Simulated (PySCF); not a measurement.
**Ionisation energy of Pu⁶⁵⁺ by level of theory**

Pu⁶⁵⁺ [Ar] 3d10 4s1 [4s1/2^1, M_J = 1/2] → Pu⁶⁶⁺ [Ar] 3d10, as a difference of total energies. All numbers are calculated (PySCF 2.14, the two-component X2C-1e Hamiltonian, in an even-tempered Gaussian basis (15 s from 12 bohr⁻², ratio 2.8; 13 p from 16 bohr⁻², ratio 2.8; 8 d from 29 bohr⁻², ratio 2.8; 4 f from 62 bohr⁻², ratio 3)). Correlated levels: [Ne] frozen; the 70 highest virtual spinors dropped. "Screened" scales the spin-orbit matrix elements by Boettger's factors to mimic the two-electron term; Breit and QED terms are absent.

```json
{"method": "GHF (spin-free)", "ionisation energy (eV)": "4862.9"}
{"method": "GMP2 (spin-free)", "ionisation energy (eV)": "4864.3"}
{"method": "GHF (screened spin-orbit)", "ionisation energy (eV)": "4861.4"}
{"method": "GMP2 (screened spin-orbit)", "ionisation energy (eV)": "4862.8"}
```

Breit and QED terms and the two-electron picture change are absent.

For comparison: 4890 ± 30 eV (theoretical estimate listed by NIST; NIST Atomic Spectra Database, ionization energies).
